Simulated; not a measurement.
Task: Neutral thorium: order these configurations by energy. Method: Dirac Kohn-Sham, BLYP, spin-unpolarised, spherical densities, finite nucleus; Fermi nuclear charge, rms radius of each element as measured or else 0.836 A^(1/3) + 0.57 fm; computed with a radial shooting solver on a logarithmic mesh with Libxc functionals. Sub-shells are occupied by j as written (lower j first in brackets). [Rn] 5f(5/2: 1, 7/2: 0) 6d(3/2: 1, 5/2: 0) 7s2; [Rn] 5f(5/2: 1, 7/2: 0) 6d(3/2: 2, 5/2: 0) 7s1; [Rn] 6d(3/2: 1, 5/2: 0) 7s2 7p(1/2: 1, 3/2: 0); [Rn] 6d(3/2: 2, 5/2: 0) 7s1 7p(1/2: 1, 3/2: 0); [Rn] 6d(3/2: 2, 5/2: 0) 7s2; [Rn] 6d(3/2: 3, 5/2: 0) 7s1.

Result: From the lowest, in eV above it: [Rn] 6d(3/2: 2, 5/2: 0) 7s2 0.000; [Rn] 5f(5/2: 1, 7/2: 0) 6d(3/2: 1, 5/2: 0) 7s2 0.427; [Rn] 6d(3/2: 3, 5/2: 0) 7s1 1.221; [Rn] 6d(3/2: 1, 5/2: 0) 7s2 7p(1/2: 1, 3/2: 0) 1.929; [Rn] 5f(5/2: 1, 7/2: 0) 6d(3/2: 2, 5/2: 0) 7s1 2.020; [Rn] 6d(3/2: 2, 5/2: 0) 7s1 7p(1/2: 1, 3/2: 0) 2.700.

Time and hardware: 6 timed runs behind this took 0.27 to 7.3 s of wall time each (median 0.3 s), on one thread (processor not recorded).
